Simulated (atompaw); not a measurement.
**How hard is this Pd (Z = 46) PAW (atompaw) potential?**

atompaw 4.2.0.5 input, output lines left out:

```
Pd 46
GGA-PBE scalarrelativistic loggrid 1500 logderivrange -11 5 401
5 5 4 0 0 0
5 0 0
5 1 0
4 2 7
0 0 0
c
c
c
v
v
c
c
v
v
c
v
2
1.45 1.45 1.40 1.05
n
n
y
-0.15
n
custom polynom2 7 10 vanderbiltortho sinc
3 -0.5 troulliermartins
1.45
1.45
1.35
1.45
1.45
1.45
```

The pseudo-atom Hamiltonian at the reference potential is diagonalised in spherical Bessel functions j_l(qr) that vanish at 20 bohr, with q² up to the cutoff. All-electron valence levels (Ry): 4s -9.2664, 5s -2.2474, 4p -6.7208, 5p -1.7043, 4d -3.0604.

Task: How do the lowest levels (Ry) of each channel move with the cutoff, and are there ghosts?

Result:

| cutoff (Ry) | s #1 | s #2 | s #3 | p #1 | p #2 | p #3 | d #1 | d #2 | f #1 | f #2 | Σ f·Δε (mRy) |
| --- | --- | --- | --- | --- | --- | --- | --- | --- | --- | --- | --- |
| 8 | -8.7882 | -2.1048 | -0.9047 | -4.6581 | -1.3952 | -0.6705 | -1.8057 | -0.7709 | -0.6736 | -0.4064 | 22112.5 |
| 25 | -9.2660 | -2.2472 | -0.9551 | -6.7133 | -1.7034 | -0.7726 | -3.0433 | -1.0025 | -0.6938 | -0.4180 | 162.7 |
| 50 | -9.2662 | -2.2473 | -0.9551 | -6.7177 | -1.7038 | -0.7727 | -3.0542 | -1.0042 | -0.7037 | -0.4242 | 59.7 |
| 100 | -9.2663 | -2.2473 | -0.9551 | -6.7187 | -1.7040 | -0.7728 | -3.0557 | -1.0045 | -0.7091 | -0.4276 | 43.1 |
| 180 | -9.2664 | -2.2473 | -0.9551 | -6.7199 | -1.7042 | -0.7728 | -3.0584 | -1.0049 | -0.7091 | -0.4277 | 17.0 |
| 400 | -9.2664 | -2.2474 | -0.9551 | -6.7207 | -1.7043 | -0.7729 | -3.0601 | -1.0052 | -0.7091 | -0.4277 | 0.0 |

Result: no extra level below or beside the all-electron valence levels (s, p, d, f tested); 10 mRy is reached at 260 Ry and 1 mRy at over 300 Ry.

The atompaw run behind this took 3.2 s on one thread (processor not recorded).
